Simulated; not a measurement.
The cobalt ion Co13+, 14 electrons, occupied as [Ne] 3s2 3p2 (the NIST ground configuration). Calculated with a radial shooting solver on a logarithmic mesh with Libxc functionals: scalar-relativistic Kohn-Sham, HCTH/407, spin-unpolarised, spherical densities, finite nucleus; Fermi nuclear charge, rms radius 3.7875 fm.

Normalised radial functions P(r) = r R(r), r in bohr:

| r | 3s | 3d | 4s |
|---|---|---|---|
| 0.002384 | 0.0909 | 0.0000 | 0.0526 |
| 0.003417 | 0.1257 | 0.0000 | 0.0728 |
| 0.004936 | 0.1728 | 0.0000 | 0.1000 |
| 0.007132 | 0.2328 | 0.0001 | 0.1347 |
| 0.01031 | 0.3045 | 0.0003 | 0.1762 |
| 0.01489 | 0.3804 | 0.0010 | 0.2200 |
| 0.02134 | 0.4411 | 0.0027 | 0.2548 |
| 0.03083 | 0.4543 | 0.0074 | 0.2618 |
| 0.04455 | 0.3653 | 0.0198 | 0.2090 |
| 0.06437 | 0.1211 | 0.0505 | 0.0655 |
| 0.093 | -0.2763 | 0.1211 | -0.1659 |
| 0.1333 | -0.6740 | 0.2626 | -0.3908 |
| 0.1926 | -0.7695 | 0.5180 | -0.4202 |
| 0.2783 | -0.2398 | 0.8788 | -0.0641 |
| 0.4021 | 0.7514 | 1.2185 | 0.5039 |
| 0.5809 | 1.3953 | 1.2911 | 0.5902 |
| 0.8327 | 1.0910 | 0.9287 | -0.2228 |
| 1.203 | 0.3827 | 0.3762 | -1.0347 |
| 1.738 | 0.0495 | 0.0678 | -0.7407 |
| 2.511 | 0.0016 | 0.0037 | -0.1594 |
| 3.629 | 0.0000 | 0.0000 | -0.0081 |

3s: eigenvalue -429.88 eV, 2 radial nodes at r = 0.0729, 0.307 bohr, <r> = 0.665 bohr, 90 % of the charge inside 0.967 bohr. 3d (empty): eigenvalue -334.47 eV, 0 radial nodes, <r> = 0.616 bohr, 90 % of the charge inside 0.947 bohr. 4s (empty): eigenvalue -207.39 eV, 3 radial nodes at r = 0.0723, 0.290, 0.771 bohr, <r> = 1.32 bohr, 90 % of the charge inside 1.85 bohr.

Time and hardware: the calculation behind this needed 0.09 s of wall time on one thread (processor not recorded).
